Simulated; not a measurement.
Wavefunction ladder for C2H8GeSi, SMILES `[CH2]1[SiH2][CH2][GeH2]1`

```xyz
12

C    -0.626   -1.094    0.588
Si   -0.916   -0.032   -0.950
C     0.574    1.092   -0.642
Ge    0.958    0.033    0.994
H    -0.387   -2.141    0.398
H    -1.408   -1.048    1.346
H    -2.218    0.694   -0.931
H    -0.827   -0.798   -2.225
H     0.342    2.139   -0.448
H     1.362    1.044   -1.394
H     2.299   -0.723    0.959
H     0.846    0.833    2.306
```

Total charge 0; spin multiplicity 1. Correlated methods include outer-core shells of Ge, which these sets cover unevenly. Scalar relativity is left out up to krypton. The geometry is a stationary point of PBE0-D4/def2-TZVP. Frozen core, restricted reference.

```csv
basis,HF (Eh),MP2 corr.
def2-SVP,-2444.26662,-0.61468
def2-TZVPP,-2444.72326,-0.73323
def2-QZVPP,-2444.77766,-1.02749
```

Question: Estimate the CCSD correlation energy and the (T) correction in each basis where they were run (hartree).

Answer: 
```csv
basis,CCSD corr.,(T)
def2-SVP,-0.66149,-0.02086
def2-TZVPP,-0.77736,-0.03120
```

Wall-clock times of runs on this molecule (12 atoms): PBE0-D4/def2-SVP single point, 1.9 s; PBE0-D4/def2-QZVPP single point, 12 s; PBE0-D4/def2-TZVP relaxation, 23 s; PBE0-D4/def2-TZVP vibrational analysis, 3.1 min. They ran on 4 threads of Intel Xeon Platinum 8259CL. The hosts were shared with other jobs. The program was a development build.
